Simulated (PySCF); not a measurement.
Geometries of 2 isomers of C4H4O4S, from PBE0-D3(BJ)/def2-SVP geometry optimisation, gas phase in PySCF. One conformer each, no zero-point energy, no frequencies.

Question: Which is lower in electronic energy at this level?
A.
```xyz
13
angstrom
O     -2.436    1.241    0.327
S     -1.796    0.130   -0.348
O     -2.020   -0.189   -1.736
O     -2.149   -1.199    0.506
C     -0.066    0.251   -0.143
C      0.941    0.113   -1.053
C      2.141    0.340   -0.316
C      1.753    0.590    0.970
O      0.413    0.539    1.081
H     -2.486   -0.906    1.367
H      0.818   -0.118   -2.108
H      3.161    0.321   -0.693
H      2.300    0.817    1.882
```
B.
```xyz
13
angstrom
O      1.976   -0.384   -1.739
S      1.635    0.198   -0.462
O      2.082    1.515   -0.048
O      2.154   -0.835    0.677
C     -0.094    0.112   -0.273
C     -0.906    0.816    0.671
C     -2.177    0.410    0.405
O     -2.190   -0.477   -0.617
C     -0.931   -0.657   -1.029
H      2.571   -0.301    1.370
H     -0.576    1.532    1.419
H     -3.143    0.662    0.833
H     -0.754   -1.335   -1.859
```

Answer: B. That is `c1occc1S(=O)(O)=O`, 2.7 kcal/mol below the other.

```tsv
SMILES	atoms numbered as above	E (Eh)	relative (kcal/mol)	relative (kJ/mol)	dipole (D)
O=S(=O)(O)c1ccoc1	[O:1]=[S:2](=[O:3])([OH:4])[c:5]1[cH:6][cH:7][o:8][cH:9]1	-852.73630	0.0	0.0	3.93
O=S(=O)(O)c1ccco1	[O:1]=[S:2](=[O:3])([OH:4])[c:5]1[cH:6][cH:7][cH:8][o:9]1	-852.73207	2.7	11.1	4.34
```

Timing: of two timed runs behind this (PBE0-D3(BJ)/def2-SVP geometry optimisation; inputs of 13 atoms), the shorter needed 86 s of wall time and the longer 2.4 min, on one thread (processor not recorded).
